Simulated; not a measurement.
`SB[B]1[CH2][GeH2]1` + H₂ → `[BH]1[CH2][GeH2]1` + `BS` at 298.15 K and 1 bar (hydrogenolysis of a B–B bond).

Calculated with an electronic-structure code (gas phase, PBE0-D4/def2-TZVP geometries, no zero-point term in ΔE). CCSD(T)/CBS adds triple-zeta CCSD(T) − MP2 to the extrapolated MP2 energy (def2 sets, frozen cores). This one scheme is used for every species. For Ge outer-core shells are correlated without core-valence functions, which leaves a few kJ/mol of doubt a bond. Scalar relativity is left out up to krypton. One conformer a species, not always the lowest.

```
             species  CCSD(T)/CBS energy (Eh)  H − E (kJ/mol)  S (J/(mol·K))
`SB[B]1[CH2][GeH2]1`              -2565.09818           199.7          369.6
                  H₂                 -1.17544            35.1          130.4
 `[BH]1[CH2][GeH2]1`              -2141.89630           153.2          290.6
                `BS`               -424.38198            90.6          245.0
```

H − E and S are ideal-gas, rigid-rotor, harmonic terms from PBE0-D4/def2-TZVP, for one conformer and one mirror image of each species. For small species the MP2-based limit differs from directly extrapolated CCSD(T) by up to some mEh (0.8 for H₂); such offsets cancel only in part. 1 Eh = 2625.50 kJ/mol, R = 8.31446 J/(mol·K).

Question: By hand: ΔE, ΔH, ΔS and ΔG.

Answer: ΔE = (-2141.89630) + (-424.38198) − (-2565.09818) − (-1.17544) = -0.00466 Eh = -12.2 kJ/mol. Δ(H − E) = 153.2 + 90.6 − 199.7 − 35.1 = 9.0, so ΔH = -3.2 kJ/mol. ΔS = 290.6 + 245.0 − 369.6 − 130.4 = 35.6 J/(mol·K). ΔG = -3.2 − 298.15 × (35.6)/1000 = -13.8 kJ/mol.

Question: By hand: the equilibrium constant, and the temperature at which ΔG would vanish if ΔH and ΔS stayed fixed.

Answer: log₁₀ K = −ΔG/(RT ln 10) = 2.4. ΔH and −TΔS have one sign here, so there is no such temperature. One of them is within its doubt of zero, so this could turn.

TΔS isn't small against ΔH here. A doubt of 5 kJ/mol in ΔE shifts log₁₀ K by 0.9 here. Other conformers and mirror images would add mixing entropy, several J/(mol·K) or more a flexible species. These are equilibria of isolated gas molecules and say nothing of rates. Largest T1 diagnostic: 0.015 (customary marks: 0.02 for closed shells, 0.045 for open ones).

Wall times of runs on species here (2 to 11 atoms): PBE0-D4/def2-TZVP relaxation (4 runs), 0.15 to 54 s each; PBE0-D4/def2-TZVP vibrational analysis (4 runs), 0.15 s to 3.3 min each. They ran on 2 to 4 threads of various AMD EPYC, Arm Neoverse and Intel Xeon processors (where recorded). Some hosts were shared, and the program was a development build.
